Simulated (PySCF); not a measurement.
Species: C4H5B.
SMILES: `B1C=CC=C1`

Computed, not measured: PySCF 2.14.0, BHandHLYP/cc-pVDZ geometry optimisation, gas phase.

Masses are those of the commonest isotopes; rigid-rotor values at the optimised geometry. 

(1) What are A, B and C (cm⁻¹)?

(2) What kind of rotor is it?

(3) Is it planar, by Δ = Ic − Ia − Ib?

(4) Where do the levels up to J = 5 lie, in cm⁻¹?

(5) Which types of transition are allowed, and where do some lines up to J = 5 fall?

## Answers

(1) Ia = 54.70, Ib = 65.50, Ic = 120.20 u·Å²; 505379 MHz·u·Å²/I gives 9239, 7716 and 4205 MHz, that is A = 0.30818, B = 0.25738, C = 0.14025 cm⁻¹.

(2) An asymmetric top; Ray's κ = 0.395.

(3) Planar: Δ = Ic − Ia − Ib = 0.00 u·Å². For a rigid frame Δ = −2 Σ m c², so it vanishes when all atoms lie in the ab plane; here none is more than 0.01 Å from it.

(4) Above 0(0,0):
J = 1: 1(0,1) 0.3976, 1(1,1) 0.4484, 1(1,0) 0.5656
J = 2: 2(0,2) 1.1133, 2(1,2) 1.1266, 2(1,1) 1.4779, 2(2,1) 1.6303, 2(2,0) 1.7099
J = 3: 3(0,3) 2.1009, 3(1,3) 2.1031, 3(1,2) 2.7619, 3(2,2) 2.8232, 3(2,1) 3.1081, 3(3,1) 3.4106, 3(3,0) 3.4546
J = 4: 4(0,4) 3.3643, 4(1,4) 3.3646, 4(1,3) 4.3291, 4(2,3) 4.3442, 4(2,2) 4.9357, 4(3,2) 5.0959, 4(3,1) 5.3028, 4(4,1) 5.7956, 4(4,0) 5.8161
J = 5: 5(0,5) 4.9073, 5(1,5) 4.9073, 5(1,4) 6.1603, 5(2,4) 6.1631, 5(2,3) 7.0895, 5(3,3) 7.1449, 5(3,2) 7.6403, 5(4,2) 7.9530, 5(4,1) 8.0838, 5(5,1) 8.7903, 5(5,0) 8.7988
Those of J = 1 are B + C, A + C and A + B.

(5) The dipole components are |μa| = 0.00 D, |μb| = 0.97 D, |μc| = 0.00 D; the symmetry axis of this C2v structure is b, so μa and μc vanish by symmetry and there are no a-type or c-type lines. Some lines, for components of 0.1 D or more:

| type | branch | J(Ka,Kc) | MHz | lower level (cm⁻¹) |
| --- | --- | --- | --- | --- |
| b | Q | 1(1,0) ← 1(0,1) | 5034 | 0.398 |
| b | Q | 2(2,0) ← 2(1,1) | 6955 | 1.478 |
| b | Q | 3(2,1) ← 3(1,2) | 10379 | 2.762 |
| b | Q | 5(4,1) ← 5(3,2) | 13296 | 7.640 |
| b | Q | 4(4,0) ← 4(3,1) | 15390 | 5.303 |
| b | Q | 5(3,2) ← 5(2,3) | 16515 | 7.089 |
| b | Q | 3(3,1) ← 3(2,2) | 17610 | 2.823 |
| b | R | 2(0,2) ← 1(1,1) | 19932 | 0.448 |
| b | Q | 5(5,0) ← 5(4,1) | 21435 | 8.084 |
| b | Q | 3(2,2) ← 3(1,3) | 21588 | 2.103 |
| b | R | 2(1,2) ← 1(0,1) | 21853 | 0.398 |
| b | Q | 5(5,1) ← 5(4,2) | 25100 | 7.953 |
| b | R | 3(0,3) ← 2(1,2) | 29209 | 1.127 |
| b | Q | 4(2,3) ← 4(1,4) | 29369 | 3.365 |
| b | Q | 5(3,3) ← 5(2,4) | 29435 | 6.163 |
| b | R | 3(1,3) ← 2(0,2) | 29675 | 1.113 |
| b | R | 3(1,2) ← 2(2,1) | 33924 | 1.630 |
| b | Q | 5(2,4) ← 5(1,5) | 37647 | 4.907 |
| b | R | 4(1,4) ← 3(0,3) | 37885 | 2.101 |
| b | R | 3(3,1) ← 2(2,0) | 50986 | 1.710 |
| b | R | 5(1,4) ← 4(2,3) | 54444 | 4.344 |
| b | R | 5(3,2) ← 4(4,1) | 55304 | 5.796 |
| b | R | 5(2,3) ← 4(3,2) | 59764 | 5.096 |
| b | R | 5(3,3) ← 4(2,2) | 66230 | 4.936 |
| b | R | 4(4,0) ← 3(3,1) | 72114 | 3.411 |
| b | R | 4(3,1) ← 3(2,2) | 74335 | 2.823 |
| b | R | 4(2,2) ← 3(1,3) | 84919 | 2.103 |

Whether it is a minimum is left open (no frequencies). Zero-point vibration and centrifugal distortion are left out. Quadrupole hyperfine structure (11B) is left out.

The BHandHLYP/cc-pVDZ geometry optimisation behind this (10 atoms in its input) took 21 s on one thread of Arm Neoverse N1, with a peak memory of 0.44 GiB. The host was shared with other jobs.
